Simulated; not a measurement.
All-electron atom: Fr55+ in [Ar] 3d10 4s2 4p2 (the NIST ground configuration).

Calculated with a radial shooting solver on a logarithmic mesh with Libxc functionals: Dirac Kohn-Sham, BLYP, spin-unpolarised, spherical densities, finite nucleus; open shells fill j = l - 1/2 first; Fermi nuclear charge, rms radius 5.6951 fm.

Energy parts (eV):
| part | energy |
|---|---|
| total | -597064.42 |
| kinetic | 722500.87 |
| electron-nucleus | -1415674.16 |
| Hartree | 104586.23 |
| exchange-correlation | -8477.35 |

Orbitals (lengths in bohr, moments of r in powers of bohr; <r^-3> diverges for s and p1/2; r(90%) holds 90 % of the orbital's charge):
1s1/2: occ. 2; eigenvalue (eV) -104250.7; <r> 0.01480; r(90%) 0.0273; <r^4> 2.626e-07
2s1/2: occ. 2; eigenvalue (eV) -21580.29; <r> 0.06138; r(90%) 0.0967; <r^4> 0.00003632
2p1/2: occ. 2; eigenvalue (eV) -20912.85; <r> 0.05001; r(90%) 0.0841; <r^4> 0.00002104
2p3/2: occ. 4; eigenvalue (eV) -17992.70; <r> 0.05952; <r^-3> 29000; r(90%) 0.0967; <r^4> 0.00003645
3s1/2: occ. 2; eigenvalue (eV) -7507.197; <r> 0.1572; r(90%) 0.231; <r^4> 0.001209
3p1/2: occ. 2; eigenvalue (eV) -7210.957; <r> 0.1478; r(90%) 0.223; <r^4> 0.001024
3p3/2: occ. 4; eigenvalue (eV) -6520.983; <r> 0.1639; <r^-3> 7355; r(90%) 0.244; <r^4> 0.001495
3d3/2: occ. 4; eigenvalue (eV) -6053.269; <r> 0.1414; <r^-3> 1304; r(90%) 0.219; <r^4> 0.0009346
3d5/2: occ. 6; eigenvalue (eV) -5907.112; <r> 0.1462; <r^-3> 1037; r(90%) 0.225; <r^4> 0.001043
4s1/2: occ. 2; eigenvalue (eV) -3663.460; <r> 0.3120; r(90%) 0.442; <r^4> 0.01670
4p1/2: occ. 2; eigenvalue (eV) -3533.342; <r> 0.3066; r(90%) 0.439; <r^4> 0.01611
4p3/2: occ. 0; eigenvalue (eV) -3296.471; <r> 0.3294; <r^-3> 2616; r(90%) 0.470; <r^4> 0.02121
4d3/2: occ. 0; eigenvalue (eV) -3097.790; <r> 0.3146; <r^-3> 463.6; r(90%) 0.458; <r^4> 0.01873
4d5/2: occ. 0; eigenvalue (eV) -3047.157; <r> 0.3209; <r^-3> 364.3; r(90%) 0.466; <r^4> 0.02013
5s1/2: occ. 0; eigenvalue (eV) -2175.282; <r> 0.5270; r(90%) 0.732; <r^4> 0.1293

The highest occupied level is 4p1/2 at -3533.3 eV. For comparison, the ionisation energy in NIST's Atomic Spectra Database is 3556 eV (theoretical). In exact Kohn-Sham theory the highest level is minus the ionisation energy, but local and semilocal functionals leave it too shallow, through self-interaction and a potential that decays too fast; potentials with the right tail come closer. The density falls to 0.001 e/bohr^3 at r = 0.79 bohr. Summed over all electrons, <r^2> = 0.9408 bohr^2, which gives a Langevin (diamagnetic) susceptibility term of -0.745 x 10^-6 cm^3/mol.

Beside tabulated values, note that spin-unpolarised runs miss the spin-polarisation part of the exchange energy of open shells.

The run behind this took 0.12 s (wall time) on one thread (processor not recorded).
